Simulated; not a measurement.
Reaction (cleavage of the Si–Sn bond): `[CH3][SnH2][SiH2]Cl` + `N[SiH2][SiH3]` → `[SiH3][SiH2]N[SiH2]Cl` + `[CH3][SnH3]`

Gas-phase electronic energies from the program, PBE0-D4/def2-TZVP geometries. CCSD(T)/CBS adds triple-zeta CCSD(T) − MP2 to the extrapolated MP2 energy (def2 sets, frozen cores). This one scheme is used for every species. DFT in def2-TZVPP. def2 core potentials past Kr. For Sn outer-core shells are correlated without core-valence functions, which leaves a few kJ/mol of doubt a bond. Each species was taken in one conformer, which may not be the lowest.

```csv
level,ΔE (eV)
PBE0-D4,-0.44
HF/def2-QZVPP,-0.61
```

Q: What does CCSD(T)/CBS give? (Estimate.)

A: Computed: -0.50 eV. The listed levels differ from it by 0.06, -0.11 eV.

Largest T1 diagnostic among the species: 0.012.

From PBE to PBE0 (25 % exact exchange), in def2-TZVPP and without D4, ΔE moves by −0.06 eV. The D4 term adds −0.08 eV with B3LYP and −0.04 eV with PBE0; it sums over pairs of atoms, weighted by their polarisabilities, and B3LYP, whose exchange is more repulsive, gets the larger term.

B3LYP here is the variant with VWN-RPA as its local correlation; programs differ in this.

CCSD(T)/CBS has its own doubt, a few kJ/mol and more with outer-core shells, so smaller differences from it don't rank the levels.

Wall times of runs on species here (8 to 13 atoms): PBE0-D4/def2-TZVPP single point (4 runs), 0.95 to 8 s each; MP2/def2-QZVPP single point (3 runs), 4.7 to 43 s each; PBE0-D4/def2-TZVP relaxation (4 runs), 4.8 to 84 s each; PBE0-D4/def2-TZVP vibrational analysis (2 runs), 30 s to 6.3 min each. They ran on 2 to 4 threads of Arm Neoverse V1 (where recorded). Some hosts were shared, and the program was a development build.
